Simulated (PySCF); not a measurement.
Isomers of C7H8F2, one GFN2-xTB conformer each. Single-point energies are computed at PBE0/pcSseg-1 (PySCF, gas phase, no added dispersion term), electronic only.

```json
{"SMILES": "C/C(F)=C1/CC/C1=C/F", "GFN2-xTB relative energy (kcal/mol)": "13.9"}
{"SMILES": "FC(F)[C@@]12[C@H]3C[C@@H]1[C@@H]2C3", "GFN2-xTB relative energy (kcal/mol)": "16.9"}
{"SMILES": "C=C/C=C\\C(=C)C(F)F", "GFN2-xTB relative energy (kcal/mol)": "33.3"}
{"SMILES": "FC(F)C1=CC=CCC1", "GFN2-xTB relative energy (kcal/mol)": "0.0"}
{"SMILES": "FC(F)[C@@]12C=CC[C@@H]1C2", "GFN2-xTB relative energy (kcal/mol)": "1.0"}
{"SMILES": "FC(F)C1=C[C@@H]2C[C@@H]2C1", "GFN2-xTB relative energy (kcal/mol)": "0.4"}
```

Conformers: `[F:1][CH:2]([F:3])[C@@:4]12[C@H:5]3[CH2:6][C@@H:7]1[C@@H:8]2[CH2:9]3` with F1–C2–C4–C5 -59°; `[CH2:1]=[CH:2]/[CH:3]=[CH:4]\[C:5](=[CH2:6])[CH:7]([F:8])[F:9]` with C1–C2–C3–C4 -172°, C3–C4–C5–C6 -155°, C4–C5–C7–F8 141°; `[F:1][CH:2]([F:3])[C:4]1=[CH:5][CH:6]=[CH:7][CH2:8][CH2:9]1` with F1–C2–C4–C5 115°, C4–C5–C6–C7 15°, C6–C7–C8–C9 -32°, C7–C8–C9–C4 44°, C2–C4–C9–C8 151°; `[F:1][CH:2]([F:3])[C@@:4]12[CH:5]=[CH:6][CH2:7][C@@H:8]1[CH2:9]2` with F1–C2–C4–C5 79°; `[F:1][CH:2]([F:3])[C:4]1=[CH:5][C@@H:6]2[CH2:7][C@@H:8]2[CH2:9]1` with F1–C2–C4–C5 117°.

What does PBE0/pcSseg-1 give for the same structures?

| SMILES | PBE0/pcSseg-1 E (Eh) | PBE0/pcSseg-1 (kcal/mol) | GFN2-xTB (kcal/mol) | point group |
| --- | --- | --- | --- | --- |
| FC(F)C1=CC=CCC1 | -470.65421 | 0.0 | 0.0 | C1 |
| FC(F)[C@@]12C=CC[C@@H]1C2 | -470.64180 | 7.8 | 1.0 | C1 |
| FC(F)C1=C[C@@H]2C[C@@H]2C1 | -470.63984 | 9.0 | 0.4 | C1 |
| C=C/C=C\C(=C)C(F)F | -470.61283 | 26.0 | 33.3 | C1 |
| C/C(F)=C1/CC/C1=C/F | -470.61121 | 27.0 | 13.9 | – |
| FC(F)[C@@]12[C@H]3C[C@@H]1[C@@H]2C3 | -470.59848 | 35.0 | 16.9 | Cs |

Both levels put the same isomer lowest; measured from each level's own lowest isomer, the values differ by up to 18.1 kcal/mol (FC(F)[C@@]12[C@H]3C[C@@H]1[C@@H]2C3: 16.9 against 35.0). As drawn, the lowest has a C=C bond outside aromatic rings, which the highest lacks; the highest has a three-membered ring, a four-membered ring and a quaternary carbon, which the lowest lacks. Neighbours under 2.5 kcal/mol apart (FC(F)[C@@]12C=CC[C@@H]1C2 and FC(F)C1=C[C@@H]2C[C@@H]2C1; C=C/C=C\C(=C)C(F)F and C/C(F)=C1/CC/C1=C/F) can change places with a better method, another conformer or zero-point energy.

Which frontier levels, dipoles and rotational constants go with these structures?

```json
{"SMILES": "FC(F)C1=CC=CCC1", "HOMO (eV, PBE0/pcSseg-1)": "-6.60", "LUMO (eV)": "-1.18", "dipole (D)": "2.56", "A, B, C (MHz)": "3321, 1115, 897.6"}
{"SMILES": "FC(F)[C@@]12C=CC[C@@H]1C2", "HOMO (eV, PBE0/pcSseg-1)": "-7.06", "LUMO (eV)": "0.09", "dipole (D)": "2.40", "A, B, C (MHz)": "3324, 1256, 1086"}
{"SMILES": "FC(F)C1=C[C@@H]2C[C@@H]2C1", "HOMO (eV, PBE0/pcSseg-1)": "-7.06", "LUMO (eV)": "-0.18", "dipole (D)": "2.63", "A, B, C (MHz)": "3656, 1079, 953.8"}
{"SMILES": "C=C/C=C\\C(=C)C(F)F", "HOMO (eV, PBE0/pcSseg-1)": "-6.67", "LUMO (eV)": "-1.77", "dipole (D)": "2.10", "A, B, C (MHz)": "2574, 1055, 832.8"}
{"SMILES": "C/C(F)=C1/CC/C1=C/F", "HOMO (eV, PBE0/pcSseg-1)": "-6.24", "LUMO (eV)": "-0.82", "dipole (D)": "1.43", "A, B, C (MHz)": "2030, 1422, 849.6"}
{"SMILES": "FC(F)[C@@]12[C@H]3C[C@@H]1[C@@H]2C3", "HOMO (eV, PBE0/pcSseg-1)": "-7.64", "LUMO (eV)": "1.57", "dipole (D)": "2.33", "A, B, C (MHz)": "3079, 1357, 1186"}
```

Time and hardware: 6 timed runs behind this (PBE0/pcSseg-1 NMR shielding; inputs of 17 atoms) needed 22 s to 1.9 min of wall time each (median 47 s), on one thread of various Arm Neoverse and Intel Xeon processors (where recorded). Some hosts were shared with other jobs, which can slow a run.
